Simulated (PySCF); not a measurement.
These are PBE-D3(BJ)/def2-TZVP (PySCF 2.14.0) values and carry that method's errors. Gas-phase values, no solvent. One relaxed conformer stands for a flexible species; it need not be the lowest. Excitations are Tamm–Dancoff values on a coarser integration grid. The basis has no diffuse functions, so Rydberg states are missing or too high.

Reference species (SMILES): `[SiH](/C)=[SiH]\N` (neutral, multiplicity 1).

```
Property                  Result
----------------------  --------
S1 oscillator strength     0.014
LUMO                    -2.25 eV
HOMO                    -4.51 eV
S1–T1 gap (TDA)          2.00 eV
```

Changed species: `[SiH2](/C=N\[H])[SiH3]` (N–C–Si–Si torsion 111°).

Problem. Predict the effect on the S1 oscillator strength, LUMO, HOMO and S1–T1 gap (TDA).

Solution. the S1 oscillator strength stays essentially unchanged; the LUMO drops by 0.02 eV, to -2.27 eV; the HOMO decreases by 1.42 eV, to -5.93 eV; the S1–T1 gap (TDA) falls by 1.11 eV, to 0.89 eV.
